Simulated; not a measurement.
A set of 12 reactions (hydrogenolysis), with CCSD(T)/CBS values in kJ/mol:

| reaction | ΔE |
| --- | --- |
| `CB(N)C[SiH3]` + H₂ → `CB(C)N` + SiH₄ | -13.0 |
| `[SiH3][C@H]1O[C@@H]1I` + H₂ → `IC1CO1` + SiH₄ | -28.3 |
| `CB(C)Cl` + H₂ → `CBCl` + CH₄ | -15.2 |
| `CC(C)CC(C)(C)C` + H₂ → `CC(C)(C)C` + `CCC` | -67.4 |
| `C=C[SiH2]N[SiH2]O` + H₂ → `C=C[SiH2]N[SiH3]` + H₂O | 85.1 |
| `[CH3][Al]([Cl])[Cl]` + H₂ → `[CH3][AlH][Cl]` + HCl | 149.6 |
| `CO[SiH](C)[SeH]` + H₂ → `CO[SiH2][SeH]` + CH₄ | -7.8 |
| `[CH3][Ge][F]` + H₂ → `[CH3][GeH]` + H–F | 101.6 |
| `NB(F)[SiH2]Cl` + H₂ → `FB[SiH2]Cl` + NH₃ | 127.6 |
| `N#COC(F)[SiH3]` + H₂ → `N#COCF` + SiH₄ | -48.9 |
| `FC1=C(Cl)B1` + H₂ → `FC1=CB1` + HCl | -82.3 |
| `C[SiH](O)[O][GeH2][OH]` + H₂ → `O[SiH2][O][GeH2][OH]` + CH₄ | -9.6 |

Program: an electronic-structure code. Geometries: PBE0-D4/def2-TZVP. ΔE: electronic, gas phase. CBS: MP2 limit from def2 TZ/QZ plus the TZ coupled-cluster correction, frozen cores. This one scheme is used for every species. Functionals use def2-TZVPP. B3LYP here is the variant with VWN-RPA as its local correlation; programs differ in this. Elements past krypton have def2 core potentials. For Ge, I, Se outer-core shells are correlated without core-valence functions, which leaves a few kJ/mol of doubt a bond. Scalar relativity is left out up to krypton. Each species was taken in one conformer, which may not be the lowest.

(1) Give the mean, mean absolute and largest difference (level minus CCSD(T)/CBS, kJ/mol) for: PBE0-D4, ωB97M-V, B2PLYP, r2SCAN, PBE0, B3LYP, HF/def2-TZVPP, MP2/def2-TZVPP, CCSD/def2-TZVPP, CCSD(T)/def2-TZVPP, HF/def2-QZVPP, MP2/def2-QZVPP, HF/CBS(def2), CCSD/CBS(def2). (An estimate is asked.)

The largest T1 diagnostic in the set is 0.014, for `N#COC(F)[SiH3]` (customary mark 0.02).

CCSD(T)/CBS is a level of theory with its own doubt, and the functionals carry their triple-zeta basis error, so these figures describe this set and don't rank the functionals.

## Answers

(1) The program gave:
| level | mean | mean absolute | largest |
| --- | --- | --- | --- |
| PBE0-D4 | -0.8 | 3.2 | 8.1 |
| ωB97M-V | 0.8 | 2.4 | 7.3 |
| B2PLYP | -5.1 | 6.8 | -18.1 |
| r2SCAN | 2.5 | 5.1 | 13.6 |
| PBE0 | -6.5 | 7.3 | -20.4 |
| B3LYP | -10.3 | 11.9 | -31.7 |
| HF/def2-TZVPP | -23.9 | 23.9 | -45.5 |
| MP2/def2-TZVPP | 3.7 | 4.0 | 6.3 |
| CCSD/def2-TZVPP | -7.2 | 7.2 | -9.8 |
| CCSD(T)/def2-TZVPP | -2.4 | 2.4 | -4.9 |
| HF/def2-QZVPP | -23.9 | 23.9 | -45.5 |
| MP2/def2-QZVPP | 5.1 | 5.1 | 7.7 |
| HF/CBS(def2) | -23.9 | 23.9 | -45.5 |
| CCSD/CBS(def2) | -4.9 | 4.9 | -7.9 |

Wall times of runs on species here (2 to 26 atoms): PBE0-D4/def2-TZVPP single point (32 runs), 0.05 to 15 s each on 2 to 6 threads, plus one NVIDIA H100 GPU for 5 of the runs; B97M-V/def2-TZVPP single point (24 runs), 0.15 to 17 s each on 2 to 6 threads, plus one NVIDIA H100 GPU for 2 of the runs; PBE0-D4/def2-TZVP relaxation (32 runs), 0.15 to 62 s each on 2 to 6 threads, plus one NVIDIA H100 GPU for 6 of the runs; PBE0-D4/def2-TZVP vibrational analysis (22 runs), 0.15 s to 4.4 min each on 2 to 4 threads. They ran on various AMD EPYC, Arm Neoverse and Intel Xeon processors (where recorded). Some hosts and some GPUs were shared with other jobs. The program was a development build.
